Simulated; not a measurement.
Coupled-cluster diagnostics for NbS(OEt)3 (C6H15NbO3S).

Geometry of the singlet (PBE-D4/def2-SVP):

| atom | x (Å) | y (Å) | z (Å) |
| --- | --- | --- | --- |
| Nb1 | -0.231 | -0.121 | -0.075 |
| S2 | 1.550 | 0.981 | 0.551 |
| O3 | -1.354 | 1.037 | -1.057 |
| C4 | -1.605 | 2.344 | -1.544 |
| C5 | -0.423 | 2.900 | -2.325 |
| H6 | -2.514 | 2.292 | -2.186 |
| H7 | -1.851 | 3.007 | -0.683 |
| H8 | -0.646 | 3.926 | -2.684 |
| H9 | 0.482 | 2.941 | -1.685 |
| H10 | -0.199 | 2.265 | -3.206 |
| O11 | -1.138 | -0.753 | 1.455 |
| C12 | -1.182 | -0.921 | 2.861 |
| C13 | -0.890 | 0.375 | 3.604 |
| H14 | -2.194 | -1.307 | 3.120 |
| H15 | -0.449 | -1.709 | 3.150 |
| H16 | -0.917 | 0.205 | 4.700 |
| H17 | 0.112 | 0.765 | 3.332 |
| H18 | -1.644 | 1.151 | 3.355 |
| O19 | 0.298 | -1.575 | -1.158 |
| C20 | 1.342 | -2.270 | -1.818 |
| C21 | 2.489 | -2.608 | -0.876 |
| H22 | 0.904 | -3.195 | -2.256 |
| H23 | 1.706 | -1.647 | -2.667 |
| H24 | 3.293 | -3.140 | -1.424 |
| H25 | 2.916 | -1.684 | -0.434 |
| H26 | 2.141 | -3.261 | -0.050 |

In the def2 sets Nb takes a core potential; there is no spin–orbit coupling. Correlated methods freeze 14 core orbitals; core or outer-core shells of Nb are correlated, in sets that lack core-valence functions.

(1) Estimate the CCSD(T) correlation energy, the shares of MP2 and (T), T1 and the reference's ⟨S²⟩ for: charge 0, singlet, own geometry in def2-SVP; and the rough time on 2 threads of AMD EPYC 7R13 on a shared host and a share (18 GiB) of an NVIDIA H100 80GB HBM3.

Answers

(1) 
```csv
state,basis,correlation (eV),MP2 share (%),(T) share (%),T1,⟨S²⟩ (pure),wall time
"charge 0, singlet, own geometry",def2-SVP,-55.441,92.9,3.8,0.019,0.00 (0.00),23 s
```
Customary marks for T1 are 0.02 (closed shells), 0.045 (open shells) and about 0.05 (3d metals). T1 stays under 0.02 throughout.
